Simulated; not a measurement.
The numbers below are computed, except where a source is named.
Kinetic energies: the exact non-interacting value of the Kohn-Sham orbitals and orbital-free approximations, as 100 (|E| - |E exact|)/|E exact|, negative where the magnitude is too small. Species: Sr+ [Kr] 5s1; Og [Rn] 5f14 6d10 7s2 7p6; Os3+ [Xe] 4f14 5d5; Cu [Ar] 3d10 4s1; Cr+ [Ar] 3d5. Code: a radial shooting solver on a logarithmic mesh with Libxc functionals. Model: non-relativistic Kohn-Sham, exchange-only LDA, spin-polarised, spherical densities, point nucleus. Every spin shell is full or empty, so the densities are truly spherical. Functionals are evaluated on that one density, not self-consistently.

| functional | Sr+ | Og | Os3+ | Cu | Cr+ |
|---|---|---|---|---|---|
| exact (hartree) | 3125.82 | 46303.5 | 16276.8 | 1635.24 | 1040.02 |
| Thomas-Fermi | -5.77 | -4.08 | -4.72 | -6.47 | -6.72 |
| von Weizsacker | -54.52 | -68.96 | -63.97 | -50.13 | -46.65 |
| TF + vW | +39.71 | +26.96 | +31.30 | +43.41 | +46.63 |
| TF + vW/9 | -0.71 | -0.63 | -0.72 | -0.93 | -0.79 |
| TF + vW/5 | +3.33 | +2.13 | +2.48 | +3.51 | +3.95 |
| LC94 | +0.05 | +0.03 | -0.01 | -0.16 | -0.05 |
| APBEK | +0.12 | +0.03 | +0.02 | -0.07 | +0.06 |
| revAPBEK | +0.33 | +0.15 | +0.16 | +0.17 | +0.34 |
| Perdew 92 | -0.70 | -0.62 | -0.71 | -0.92 | -0.78 |
| Thakkar | -0.49 | -0.89 | -0.79 | -0.59 | -0.40 |
| Pearson | -1.03 | -0.74 | -0.88 | -1.36 | -1.38 |
| LKT | +21.30 | +13.74 | +16.20 | +23.58 | +25.78 |
| PG1 | +16.81 | +10.67 | +12.63 | +18.67 | +20.57 |
| DePristo-Kress | -0.07 | -0.22 | -0.23 | -0.24 | -0.11 |
| Ernzerhof | -0.38 | -0.46 | -0.50 | -0.53 | -0.33 |

Cost: 5 timed runs behind this took 0.16 to 0.38 s of wall time each (median 0.2 s), on one thread (processor not recorded).
